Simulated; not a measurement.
# Nudged elastic band run: AlH6O3P

Input file:

```yaml
crystal:
  periodic: [false, false, false]
  atoms:
    - { symbol: Al, position_ang: [0.072684, -0.14894, 0.136853] }
    - { symbol: O, position_ang: [-0.079069, -0.85141, 1.732052] }
    - { symbol: H, position_ang: [-0.961272, -1.015551, 2.107949] }
    - { symbol: O, position_ang: [1.672018, -0.039952, -0.553466] }
    - { symbol: H, position_ang: [2.397776, -0.353177, 0.015933] }
    - { symbol: O, position_ang: [-1.223045, 0.243448, -0.96679] }
    - { symbol: H, position_ang: [-2.142394, 0.167037, -0.659048] }
    - { symbol: P, position_ang: [0.267931, 2.892761, 1.228024] }
    - { symbol: H, position_ang: [1.336308, 2.217324, 0.520032] }
    - { symbol: H, position_ang: [-0.717258, 2.452272, 0.260891] }
    - { symbol: H, position_ang: [0.035321, 1.748988, 2.08777] }
basis:
  gaussian: { orbitals: cc-pVDZ }
hamiltonian:
  xc: pbe
  dispersion: d4
neb:
  order_check: false
  images: 5
  f_tol: 0.05
  max_iterations: 60
  final_atoms:
    - { symbol: Al, position_ang: [0.26642274, 0.55673272, 0.29632237] }
    - { symbol: O, position_ang: [-0.11742757, -0.433052, 2.05854345] }
    - { symbol: H, position_ang: [-0.99624139, -0.72380027, 1.68237993] }
    - { symbol: O, position_ang: [1.78887317, -0.0117419, -0.36444344] }
    - { symbol: H, position_ang: [1.8686471, -0.95949954, -0.57443835] }
    - { symbol: O, position_ang: [-1.29581537, -0.22402347, -0.10033367] }
    - { symbol: H, position_ang: [-1.69737098, -0.21356321, -0.98431552] }
    - { symbol: P, position_ang: [0.24326564, 2.81389118, 0.98236425] }
    - { symbol: H, position_ang: [1.49016598, 3.10178623, 0.31030756] }
    - { symbol: H, position_ang: [-0.55867344, 3.19373998, -0.16080301] }
    - { symbol: H, position_ang: [-0.33284588, 0.21233029, 2.76461643] }
  initial_path:
    images:
      - { positions_ang: [[0.072684, -0.14894, 0.136853], [-0.079069, -0.85141, 1.732052], [-0.961272, -1.015551, 2.107949], [1.672018, -0.039952, -0.553466], [2.397776, -0.353177, 0.015933], [-1.223045, 0.243448, -0.96679], [-2.142394, 0.167037, -0.659048], [0.267931, 2.892761, 1.228024], [1.336308, 2.217324, 0.520032], [-0.717258, 2.452272, 0.260891], [0.035321, 1.748988, 2.08777]] }
      - { positions_ang: [[0.07159073, -0.0910346, 0.08044666], [-0.06610952, -0.59419497, 1.8521154], [-0.95633347, -0.82084567, 2.19401447], [1.665224, 0.02701562, -0.64774637], [2.27119491, -0.48961388, -0.32875728], [-1.28911045, 0.15428684, -0.97916639], [-2.05728311, -0.19164333, -0.72685315], [0.17524481, 2.73851618, 1.11783133], [1.05052003, 2.29132676, 1.09020181], [-0.21253377, 2.72702812, 0.2046204], [0.00659585, 1.56195894, 2.05349312]] }
      - { positions_ang: [[0.07049747, -0.03312921, 0.02404031], [-0.05315004, -0.33697994, 1.9721788], [-0.95139494, -0.62614034, 2.28007995], [1.65843, 0.09398324, -0.74202673], [2.14461383, -0.62605075, -0.67344757], [-1.3551759, 0.06512567, -0.99154277], [-1.97217223, -0.55032366, -0.79465829], [0.08255862, 2.58427137, 1.00763866], [0.76473205, 2.36532952, 1.66037161], [0.29219046, 3.00178423, 0.1483498], [-0.0221293, 1.37492987, 2.01921623]] }
      - { positions_ang: [[0.0694042, 0.02477619, -0.03236603], [-0.04019056, -0.07976492, 2.09224221], [-0.94645642, -0.43143501, 2.36614542], [1.651636, 0.16095086, -0.8363071], [2.01803274, -0.76248763, -1.01813785], [-1.42124136, -0.02403549, -1.00391916], [-1.88706134, -0.90900399, -0.86246344], [-0.01012757, 2.43002655, 0.89744599], [0.47894408, 2.43933228, 2.23054142], [0.79691469, 3.27654035, 0.0920792], [-0.05085445, 1.18790081, 1.98493935]] }
      - { positions_ang: [[0.13507705, 0.20209503, 0.07719677], [-0.06593623, -0.19752728, 2.08100929], [-0.96305141, -0.5288901, 2.13822359], [1.69738172, 0.10338661, -0.67901922], [1.96823753, -0.82815826, -0.87023802], [-1.3794327, -0.09069815, -0.702724], [-1.82383122, -0.6771904, -0.9030808], [0.07433683, 2.55798142, 0.92575207], [0.81601804, 2.66015026, 1.59046346], [0.34505198, 3.24894023, 0.00778513], [-0.14485159, 0.86271064, 2.24483171]] }
      - { positions_ang: [[0.20074989, 0.37941387, 0.18675957], [-0.0916819, -0.31528964, 2.06977637], [-0.9796464, -0.62634519, 1.91030176], [1.74312745, 0.04582235, -0.52173133], [1.91844231, -0.8938289, -0.72233818], [-1.33762404, -0.15736081, -0.40152883], [-1.7606011, -0.4453768, -0.94369816], [0.15880124, 2.6859363, 0.95405816], [1.15309201, 2.88096825, 0.95038551], [-0.10681073, 3.2213401, -0.07650894], [-0.23884874, 0.53752046, 2.50472407]] }
      - { positions_ang: [[0.26642274, 0.55673272, 0.29632237], [-0.11742757, -0.433052, 2.05854345], [-0.99624139, -0.72380027, 1.68237993], [1.78887317, -0.0117419, -0.36444344], [1.8686471, -0.95949954, -0.57443835], [-1.29581537, -0.22402347, -0.10033367], [-1.69737098, -0.21356321, -0.98431552], [0.24326564, 2.81389118, 0.98236425], [1.49016598, 3.10178623, 0.31030756], [-0.55867344, 3.19373998, -0.16080301], [-0.33284588, 0.21233029, 2.76461643]] }
```

Run as:

```bash
$ dft run input.yaml --threads 2 --pin off --max-ram 3072MiB --backend cpu --events-out ev --progress --plain --runs-dir out
```

Output, in part (warnings, iteration lines, the closing report on the highest movable image, with atoms numbered from 0):

```
NEB end point (image 0): max|allowed force component| = 5.231e-3 eV/Å (the criterion of neb.relax_end_points is 1.000e-2)
NEB end point (image 6): max|allowed force component| = 1.902e-2 eV/Å (the criterion of neb.relax_end_points is 1.000e-2)
NEB iter   1: max|band force component| = 2.867e1 eV/Å  barrier→ = 13.5260 eV  barrier← = 13.7557 eV  Δτ_max = 0.1975 Å  (197 SCF iters)
NEB iter   2: max|band force component| = 1.303e1 eV/Å  barrier→ = 5.6059 eV  barrier← = 5.8357 eV  Δτ_max = 0.2000 Å  (171 SCF iters)
NEB iter   3: max|band force component| = 7.165e0 eV/Å  barrier→ = 2.5182 eV  barrier← = 2.7479 eV  Δτ_max = 0.2000 Å  (156 SCF iters)
NEB iter   4: max|band force component| = 3.424e0 eV/Å  barrier→ = 1.1119 eV  barrier← = 1.3417 eV  Δτ_max = 0.2000 Å  (159 SCF iters)
NEB iter   5: max|band force component| = 1.685e0 eV/Å  barrier→ = 0.6854 eV  barrier← = 0.9151 eV  Δτ_max = 0.1992 Å  (148 SCF iters)
NEB iter   6: max|band force component| = 1.117e0 eV/Å  barrier→ = 0.5020 eV  barrier← = 0.7317 eV  Δτ_max = 0.1968 Å  (149 SCF iters)
NEB iter   7: max|band force component| = 8.847e-1 eV/Å  barrier→ = 0.4144 eV  barrier← = 0.6441 eV  Δτ_max = 0.1987 Å  (150 SCF iters)
NEB iter   8: max|band force component| = 7.275e-1 eV/Å  barrier→ = 0.3007 eV  barrier← = 0.5304 eV  Δτ_max = 0.2000 Å  (148 SCF iters)
NEB iter   9: max|band force component| = 6.088e-1 eV/Å  barrier→ = 0.4224 eV  barrier← = 0.6521 eV  Δτ_max = 0.1972 Å  (153 SCF iters)
NEB iter  10: max|band force component| = 6.254e-1 eV/Å  barrier→ = 0.4356 eV  barrier← = 0.6653 eV  CI = image 3  Δτ_max = 0.2000 Å  (146 SCF iters)
NEB iter  11: max|band force component| = 9.622e-1 eV/Å  barrier→ = 0.3759 eV  barrier← = 0.6056 eV  CI = image 3  Δτ_max = 0.0996 Å  (145 SCF iters)
NEB iter  12: max|band force component| = 9.555e-1 eV/Å  barrier→ = 0.3824 eV  barrier← = 0.6121 eV  CI = image 3  Δτ_max = 0.2000 Å  (143 SCF iters)
NEB iter  13: max|band force component| = 1.225e0 eV/Å  barrier→ = 0.4650 eV  barrier← = 0.6947 eV  CI = image 3  Δτ_max = 0.2000 Å  (154 SCF iters)
NEB iter  14: max|band force component| = 1.172e0 eV/Å  barrier→ = 0.5182 eV  barrier← = 0.7479 eV  CI = image 3  Δτ_max = 0.2000 Å  (152 SCF iters)
NEB iter  15: max|band force component| = 9.865e-1 eV/Å  barrier→ = 0.6181 eV  barrier← = 0.8478 eV  CI = image 3  Δτ_max = 0.1991 Å  (160 SCF iters)
NEB iter  16: max|band force component| = 7.155e-1 eV/Å  barrier→ = 0.6419 eV  barrier← = 0.8716 eV  CI = image 3  Δτ_max = 0.1999 Å  (163 SCF iters)
NEB iter  17: max|band force component| = 4.516e-1 eV/Å  barrier→ = 0.5820 eV  barrier← = 0.8117 eV  CI = image 3  Δτ_max = 0.1976 Å  (153 SCF iters)
NEB iter  18: max|band force component| = 3.792e-1 eV/Å  barrier→ = 0.5693 eV  barrier← = 0.7990 eV  CI = image 3  Δτ_max = 0.1972 Å  (153 SCF iters)
NEB iter  19: max|band force component| = 3.458e-1 eV/Å  barrier→ = 0.5733 eV  barrier← = 0.8030 eV  CI = image 3  Δτ_max = 0.1999 Å  (158 SCF iters)
NEB iter  20: max|band force component| = 1.666e-1 eV/Å  barrier→ = 0.5644 eV  barrier← = 0.7941 eV  CI = image 3  Δτ_max = 0.1640 Å  (153 SCF iters)
NEB iter  21: max|band force component| = 1.957e-1 eV/Å  barrier→ = 0.5547 eV  barrier← = 0.7845 eV  CI = image 3  Δτ_max = 0.0832 Å  (142 SCF iters)
NEB iter  22: max|band force component| = 1.899e-1 eV/Å  barrier→ = 0.5460 eV  barrier← = 0.7757 eV  CI = image 3  Δτ_max = 0.0857 Å  (145 SCF iters)
NEB iter  23: max|band force component| = 1.714e-1 eV/Å  barrier→ = 0.5386 eV  barrier← = 0.7683 eV  CI = image 3  Δτ_max = 0.0833 Å  (144 SCF iters)
NEB iter  24: max|band force component| = 1.442e-1 eV/Å  barrier→ = 0.5371 eV  barrier← = 0.7668 eV  CI = image 3  Δτ_max = 0.0831 Å  (142 SCF iters)
NEB iter  25: max|band force component| = 1.004e-1 eV/Å  barrier→ = 0.5346 eV  barrier← = 0.7643 eV  CI = image 3  Δτ_max = 0.0842 Å  (145 SCF iters)
NEB iter  26: max|band force component| = 5.602e-2 eV/Å  barrier→ = 0.5310 eV  barrier← = 0.7608 eV  CI = image 3  Δτ_max = 0.0837 Å  (142 SCF iters)
NEB iter  27: max|band force component| = 8.684e-2 eV/Å  barrier→ = 0.5274 eV  barrier← = 0.7571 eV  CI = image 3  Δτ_max = 0.0417 Å  (142 SCF iters)
NEB iter  28: max|band force component| = 9.390e-2 eV/Å  barrier→ = 0.5265 eV  barrier← = 0.7562 eV  CI = image 3  Δτ_max = 0.0210 Å  (145 SCF iters)
NEB iter  29: max|band force component| = 9.548e-2 eV/Å  barrier→ = 0.5263 eV  barrier← = 0.7560 eV  CI = image 3  Δτ_max = 0.0209 Å  (145 SCF iters)
NEB iter  30: max|band force component| = 1.041e-1 eV/Å  barrier→ = 0.5260 eV  barrier← = 0.7558 eV  CI = image 3  Δτ_max = 0.0418 Å  (145 SCF iters)
NEB iter  31: max|band force component| = 9.311e-2 eV/Å  barrier→ = 0.5259 eV  barrier← = 0.7556 eV  CI = image 3  Δτ_max = 0.0419 Å  (145 SCF iters)
NEB iter  32: max|band force component| = 1.093e-1 eV/Å  barrier→ = 0.5257 eV  barrier← = 0.7555 eV  CI = image 3  Δτ_max = 0.0419 Å  (147 SCF iters)
NEB iter  33: max|band force component| = 1.026e-1 eV/Å  barrier→ = 0.5257 eV  barrier← = 0.7554 eV  CI = image 3  Δτ_max = 0.0838 Å  (134 SCF iters)
NEB iter  34: max|band force component| = 1.167e-1 eV/Å  barrier→ = 0.5256 eV  barrier← = 0.7553 eV  CI = image 3  Δτ_max = 0.0842 Å  (141 SCF iters)
NEB iter  35: max|band force component| = 1.019e-1 eV/Å  barrier→ = 0.5256 eV  barrier← = 0.7553 eV  CI = image 3  Δτ_max = 0.0819 Å  (127 SCF iters)
NEB iter  36: max|band force component| = 9.705e-2 eV/Å  barrier→ = 0.5257 eV  barrier← = 0.7554 eV  CI = image 3  Δτ_max = 0.0840 Å  (134 SCF iters)
NEB iter  37: max|band force component| = 1.438e-1 eV/Å  barrier→ = 0.5256 eV  barrier← = 0.7553 eV  CI = image 3  Δτ_max = 0.0423 Å  (126 SCF iters)
NEB iter  38: max|band force component| = 1.331e-1 eV/Å  barrier→ = 0.5256 eV  barrier← = 0.7553 eV  CI = image 3  Δτ_max = 0.0422 Å  (142 SCF iters)
NEB iter  39: max|band force component| = 1.123e-1 eV/Å  barrier→ = 0.5256 eV  barrier← = 0.7553 eV  CI = image 3  Δτ_max = 0.0419 Å  (124 SCF iters)
NEB iter  40: max|band force component| = 7.704e-2 eV/Å  barrier→ = 0.5256 eV  barrier← = 0.7553 eV  CI = image 3  Δτ_max = 0.0418 Å  (127 SCF iters)
NEB iter  41: max|band force component| = 5.776e-2 eV/Å  barrier→ = 0.5256 eV  barrier← = 0.7553 eV  CI = image 3  Δτ_max = 0.0416 Å  (126 SCF iters)
NEB iter  42: max|band force component| = 5.353e-2 eV/Å  barrier→ = 0.5256 eV  barrier← = 0.7553 eV  CI = image 3  Δτ_max = 0.0418 Å  (122 SCF iters)
NEB iter  43: max|band force component| = 4.163e-2 eV/Å  barrier→ = 0.5255 eV  barrier← = 0.7552 eV  CI = image 3  Δτ_max = 0.0000 Å  (269 SCF iters)
Total energy: -22113.33799918 eV, -812.6501825109 hartree
Atom 0 at     0.167606     0.257180     0.270906 Å, force    -0.001802    -0.009947     0.008823 eV/Å
Atom 1 at    -0.140137    -0.395474     1.997536 Å, force     0.001274    -0.016844    -0.010997 eV/Å
Atom 2 at    -1.027651    -0.796165     2.119342 Å, force     0.000856    -0.001127     0.000297 eV/Å
Atom 3 at     1.818874     0.238482    -0.307094 Å, force    -0.002041    -0.001195     0.000308 eV/Å
Atom 4 at     2.124895    -0.545647    -0.797722 Å, force     0.001402     0.001111    -0.000706 eV/Å
Atom 5 at    -1.265670    -0.144691    -0.653949 Å, force    -0.000321    -0.000382    -0.000050 eV/Å
Atom 6 at    -1.285553     0.080112    -1.600830 Å, force     0.000678     0.001063    -0.001313 eV/Å
Atom 7 at    -0.006606     2.550242     1.561243 Å, force    -0.001267    -0.003184     0.006359 eV/Å
Atom 8 at     1.271287     2.513139     0.888594 Å, force     0.000629    -0.002000     0.001285 eV/Å
Atom 9 at    -0.787477     2.634509     0.346839 Å, force    -0.001805    -0.002107     0.000873 eV/Å
Atom 10 at    -0.210568     0.921114     2.085334 Å, force     0.002397     0.034611    -0.004880 eV/Å
Dipole moment:    -0.183230    -0.221262    -0.238480 e Å
```

The forces met the threshold. The profile has 2 maxima (images 1, 3) with wells between them (image 2): this band takes more than one step, which may be the mechanism or a detour left from its start path. A vibrational analysis at the climbing image gives one clearly imaginary mode, 879i cm⁻¹: a first-order saddle point. The orbitals stay closed-shell, which can raise the energy where a bond breaks towards radicals; this wasn't checked here.

Final band (atoms are numbered from 1 in the order of the input):

```
image  path coordinate (Å)  energy (kJ/mol)  P8–H11 (Å)  Al1–P8 (Å)  O2–H11 (Å)
    0                 0.00              0.0        1.45        3.24        2.63
    1                 1.91             17.2        1.45        3.79        4.04
    2                 3.82              0.2        1.45        3.26        2.69
    3                 5.72             50.7        1.72        2.64        1.32
    4                 6.41              3.8        2.21        2.41        1.01
    5                 7.09            -17.2        2.71        2.37        0.99
    6                 7.78            -22.2        3.21        2.36        0.98
```

Run time: 7.6 min on 2 threads of Arm Neoverse V2, with other jobs on the host, peak memory 0.16 GiB.
